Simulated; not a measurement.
All-electron atom: the plutonium ion Pu3+ in [Rn] 5f5 (the NIST ground configuration). Method: Dirac Kohn-Sham, HCTH/407, spin-unpolarised, spherical densities, finite nucleus; open shells fill j = l - 1/2 first; Fermi nuclear charge, rms radius 5.8948 fm; computed with a radial shooting solver on a logarithmic mesh with Libxc functionals.

Spin-orbit splittings of the eigenvalues, e(l+1/2) - e(l-1/2), with zeta = 2 splitting/(2l+1) and mean radii in bohr:

shell,occ.,splitting (eV),zeta (eV),<r> j=l-1/2,<r> j=l+1/2
2p,6,4260,2840,0.04413,0.05463
3p,6,987.5,658.4,0.1336,0.1525
3d,10,198.4,79.35,0.1312,0.1368
4p,6,260.7,173.8,0.3067,0.3437
4d,10,47.74,19.10,0.3394,0.3503
4f,14,12.70,3.630,0.3372,0.3425
5p,6,63.54,42.36,0.6629,0.7421
5d,10,9.503,3.801,0.8247,0.8525
5f,5,1.157,0.3305,1.270,1.303
6p,6,10.72,7.148,1.551,1.770

Time and hardware: the calculation behind this took 0.26 s (wall time) on one thread of Arm Neoverse N1. The host was shared, so the time is rough.
